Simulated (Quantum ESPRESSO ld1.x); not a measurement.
Results of a calculation; reference values are marked as such.
All-electron atom: Fm59+ in [Kr] 4d5. Level of theory: Dirac Kohn-Sham, PBEsol, spin-unpolarised, spherical densities, point nucleus; open shells are shared between the two j in proportion to 2j + 1 (ld1.x of Quantum ESPRESSO 7.5).

Spin-orbit splittings of the eigenvalues, e(l+1/2) - e(l-1/2), with zeta = 2 splitting/(2l+1) and mean radii in bohr:

shell  occ.  splitting (eV)  zeta (eV)  <r> j=l-1/2  <r> j=l+1/2
2p        6            5859       3906      0.03947      0.05085
3p        6            1415      943.3       0.1196       0.1390
3d       10           273.7      109.5       0.1191       0.1247
4p        6           468.8      312.5       0.2542       0.2832
4d        5           91.42      36.57       0.2700       0.2776

The calculation behind this took 0.72 s of wall time on one thread (processor not recorded).
